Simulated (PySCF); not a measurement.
The scaffold BH2-X carries different groups X. All species are isolated molecules in the gas phase. One relaxed conformer stands for each flexible species; it need not be the lowest. Strings in code marks are SMILES.

The numbers are results of B3LYP-D3(BJ)/def2-TZVP // M06-2X/def2-TZVP run with PySCF, not measurements. B3LYP has the VWN-RPA correlation part, as in Gaussian. Delta-SCF ions had no search for a lower state. Excitations are Tamm–Dancoff values on a coarser integration grid. The basis has no diffuse functions, so Rydberg states are missing or too high.

| species | HOMO–LUMO gap (eV) | LUMO (eV) | vertical ionisation energy (Delta-SCF) (eV) | S1 excitation (TDA) (eV) | S1 oscillator strength |
|---|---|---|---|---|---|
| X = methylsulfinyl | 5.41 | -1.16 | 8.94 | 5.00 | 0.009 |
| X = difluoromethyl | 6.15 | -2.71 | 11.72 | 4.84 | 0.003 |
| X = vinyl (`BC=C`) | 5.98 | -2.28 | 10.92 | 5.33 | 0.000 |
| X = dimethylamino (`N(C)(C)B`) | 7.17 | -0.05 | 9.56 | 6.92 | 0.011 |
| X = acetoxy | 6.62 | -1.52 | 10.69 | 5.19 | 0.001 |
| X = propynyl (`CC#CB`) | 5.09 | -2.17 | 9.69 | 3.70 | 0.000 |
| X = carboxy (`BC(=O)O`) | 5.65 | -2.36 | 10.71 | 4.76 | 0.037 |
| X = isocyano (`B[N+]#[C-]`) | 6.09 | -3.00 | 12.00 | 4.90 | 0.000 |
